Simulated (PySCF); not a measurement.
Removal energies of Sg⁸⁸⁺ from EOM-IP-GCCSD

Reference: closed-shell Sg⁸⁸⁺, [Ar]; one electron is removed. Calculated with PySCF 2.14, two-component X2C-1e with screened spin-orbit coupling, an uncontracted even-tempered set (16 s from 14 bohr⁻², ratio 2.6; 15 p from 18 bohr⁻², ratio 2.6; 5 d from 19 bohr⁻², ratio 2.8; 3 f from 270 bohr⁻², ratio 2.8); frozen [Ne]; the 56 highest virtual spinors dropped; of the others 54 kept and the rest restored at second order. No Breit or QED terms. Binding energies in eV.

```csv
level,Koopmans,second order,EOM-CCSD
3s1/2,16180.4,16163.9,16139.8
3p1/2,15790.4,15788.9,15788.6
3p3/2,13614.9,13616.5,13616.9
```

One-hole weights below 0.9, a sign of mixing with satellites: 3s1/2 (0.67).

For comparison, the ionisation energy of Sg⁸⁸⁺ is 13600 ± 300 eV (theoretical estimate listed by NIST; NIST Atomic Spectra Database, ionization energies).
